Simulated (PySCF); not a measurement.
Species: C₈H₁₈Si.
Atom-mapped SMILES: `[CH3:1][CH2:2][C@@H:3]([CH3:4])[C@H:5]1[CH2:6][CH2:7][C@H:8]1[SiH3:9]` (hydrogens: H10, H11, H12 on C1; H13, H14 on C2; H15 on C3; H16, H17, H18 on C4; H19 on C5; H20, H21 on C6; H22, H23 on C7; H24 on C8; H25, H26, H27 on Si9)

The calculation used PBE0-D3(BJ)/def2-SVP geometry optimisation, gas phase in PySCF.

(1) Give the optimised bond lengths and angles.

Results:

(1) 
| bond | length (Å) | order |
| --- | --- | --- |
| C1–C2 | 1.521 | single |
| C2–C3 | 1.531 | single |
| C3–C4 | 1.525 | single |
| C3–C5 | 1.522 | single |
| C5–C6 | 1.541 | single |
| C6–C7 | 1.538 | single |
| C7–C8 | 1.553 | single |
| C8–Si9 | 1.890 | single |
| C5–C8 | 1.555 | single |
| C1–H10, C1–H11, C1–H12 | 1.101 | single |
| C2–H13 | 1.106 | single |
| C2–H14 | 1.103 | single |
| C3–H15 | 1.109 | single |
| C4–H16, C4–H17, C4–H18 | 1.101 | single |
| C5–H19 | 1.106 | single |
| C6–H20 | 1.100 | single |
| C6–H21 | 1.102 | single |
| C7–H22 | 1.101 | single |
| C7–H23 | 1.102 | single |
| C8–H24 | 1.103 | single |
| Si9–H25, Si9–H26, Si9–H27 | 1.497 | single |

Bonds in one row agree within 0.01 Å and their mean is given. Orders are formal, as drawn. A selection of angles:
| angle | degrees |
| --- | --- |
| C1–C2–C3 | 114.9 |
| C2–C3–C4 | 112.6 |
| C2–C3–C5 | 110.4 |
| C4–C3–C5 | 110.4 |
| C3–C5–C6 | 120.2 |
| C3–C5–C8 | 120.9 |
| C6–C5–C8 | 88.4 |
| C5–C6–C7 | 88.8 |
| C6–C7–C8 | 88.6 |
| C7–C8–Si9 | 111.7 |
| C5–C8–C7 | 87.8 |
| C5–C8–Si9 | 117.6 |

Dihedral angles: C1–C2–C3–C4 61° (synclinal); C2–C3–C5–C6 58° (synclinal); C3–C5–C6–C7 144° (anticlinal); C5–C6–C7–C8 -19° (synperiplanar); C6–C7–C8–Si9 -100° (anticlinal); C3–C5–C8–C7 -144° (anticlinal).

The 4-membered ring C5–C6–C7–C8 has internal angles of 87.8° to 88.8° (sum 354°, against 360° for a flat polygon); it is puckered, 0.13 Å rms from its mean plane, widest ring torsion 19°. Si9 (SiH3 silicon) is distorted tetrahedral (angles from 107.8° to 113.0°). Of the pairs four or more bonds apart, Si9···H15 is among the closest relative to their van der Waals radii: 2.85 Å, 86 % of the sum of Bondi's values. The 8 C–C bonds span 1.521 Å (C1–C2, drawn single) to 1.555 Å (C5–C8, drawn single), a spread of 0.034 Å.

Point group: C1 (no symmetry element, even within 0.4 Å). Not checked by PBE0-D3(BJ)/def2-SVP frequencies. One conformer, not necessarily the lowest.

Run time: the PBE0-D3(BJ)/def2-SVP geometry optimisation behind this (27 atoms in its input) took 7.3 min of wall time on one thread (processor not recorded).
